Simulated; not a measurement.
Reactions of `[Cl][GeH]`.

Program: an electronic-structure code. Geometries: PBE0-D4/def2-TZVP. ΔE: electronic, gas phase. CCSD(T)/CBS is the MP2 limit (def2-TZVPP, def2-QZVPP) plus CCSD(T) − MP2 in def2-TZVPP, frozen cores. This one scheme is used for every species, atoms too. DFT in def2-TZVPP. B3LYP here is the variant with VWN-RPA as its local correlation; programs differ in this. Open shells (•) are unrestricted, without spin–orbit coupling. Spin–orbit coupling would lower the free atoms: a little for Cl; clearly for Ge. Bonds to Ga, Ge, Mg are less sure, by a few kJ/mol each and by 10 to 20 or more in all where they break to atoms, as the def2 sets lack core-valence functions. Scalar relativity is left out up to krypton. One conformer a species, not always the lowest.

| reaction | B2PLYP (eV) | r2SCAN-D4 (eV) | PBE-D4 (eV) | B3LYP-D4 (eV) |
| --- | --- | --- | --- | --- |
| `[Cl][GeH]` + `FC([SiH3])O[SiH3]` → `[SiH3][O][Ge][Cl]` + `FC[SiH3]` | -1.92 | -1.89 | -1.83 | -1.88 |
| `[Cl][GeH]` + `[CH3][Mg][OH]` → `[OH][Ge][Cl]` + `[CH3][MgH]` | 0.08 | 0.03 | -0.04 | 0.05 |
| `[Cl][GeH]` → Cl• + Ge• + H• | 7.06 | 7.22 | 7.32 | 7.18 |
| `[Cl][GeH]` + H₂ → `[GeH2]` + HCl | 1.13 | 1.20 | 1.20 | 1.17 |
| `[Cl][GeH]` + `N[SiH2][Si](N)(Cl)Cl` → `[GeH2]` + `N[SiH](Cl)[Si](N)(Cl)Cl` | 0.17 | 0.13 | 0.17 | 0.14 |
| `[Cl][GeH]` + H–F → `[F][GeH]` + HCl | 0.15 | 0.17 | 0.21 | 0.17 |
| `[Cl][GeH]` + `CN(C)[SiH](O)O` → `C[N](C)[Ge][Cl]` + `O[SiH2]O` | -0.41 | -0.40 | -0.43 | -0.35 |
| `[Cl][GeH]` + H₂S → `[SH][GeH]` + HCl | 0.14 | 0.09 | 0.07 | 0.14 |
| `[Cl][GeH]` + `[SiH3]N[SiH3]` → `[SiH3][N]([SiH3])[GeH]` + HCl | 0.45 | 0.43 | 0.41 | 0.44 |
| `[Cl][GeH]` + `C[CH2][Ga]([Cl])[O]C(C)C` → `CC(C)[O][Ge][Cl]` + `C[CH2][GaH][Cl]` | -0.50 | -0.52 | -0.53 | -0.51 |

(1) Give the CCSD(T)/CBS values in the same order. (Estimate.)

Largest T1 diagnostic: 0.015, for `[SH][GeH]`.

Answers

(1) The program gave: -1.93, 0.15, 7.25, 1.11, 0.10, 0.22, -0.40, 0.11, 0.33, -0.45 eV.

Wall-clock times of runs on species here (2 to 20 atoms): PBE0-D4/def2-TZVPP single point (24 runs), 0.05 to 12 s each on 2 to 4 threads, plus one NVIDIA H100 GPU for 5 of the runs; PBE0-D4/def2-TZVP vibrational analysis (18 runs), 0.15 s to 8.3 min each on 2 to 4 threads. They ran on various AMD EPYC, Arm Neoverse and Intel Xeon processors (where recorded). Some hosts and some GPUs were shared, so the times are rough. The program was a development build.
